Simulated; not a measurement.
U+, configuration [Rn] 5f3 7s2. All-electron calculation, scalar-relativistic Kohn-Sham, r2SCAN, spin-polarised, spherical densities, finite nucleus; open shells are filled with parallel spins first (spin-orbit coupling, left out, can overturn this in heavy ions); meta-GGA in the generalised Kohn-Sham scheme; Fermi nuclear charge, rms radius 5.8571 fm. Program: a radial shooting solver on a logarithmic mesh with Libxc functionals.

Unscreened Slater integrals over Kohn-Sham orbitals (hartree). They are taken over the spin-up orbitals.

F0(7s,7s): 0.24369
F0(7s,5f): 0.30371
G3(7s,5f): 0.022684
F0(7s,6p): 0.29627
G1(7s,6p): 0.029300
F0(7s,6s): 0.30317
G0(7s,6s): 0.012817
F0(5f,5f): 0.63696
F2(5f,5f): 0.31165
F4(5f,5f): 0.20123
F6(5f,5f): 0.14685
F0(5f,6p): 0.54629
F2(5f,6p): 0.25368
G2(5f,6p): 0.18394
G4(5f,6p): 0.13328
F0(5f,6s): 0.61811
G3(5f,6s): 0.20665
F0(6p,6p): 0.50085
F2(6p,6p): 0.27380
F0(6p,6s): 0.54540
G1(6p,6s): 0.34188
F0(6s,6s): 0.61057

Derived for the open shells (J is the average intra-shell exchange parameter used in DFT+U). 5f: F4/F2 = 0.646, F6/F2 = 0.471, J = (286 F2 + 195 F4 + 250 F6)/6435 = 0.02565 hartree.

Timing: the run behind this took 0.36 s of wall time on one thread (processor not recorded).
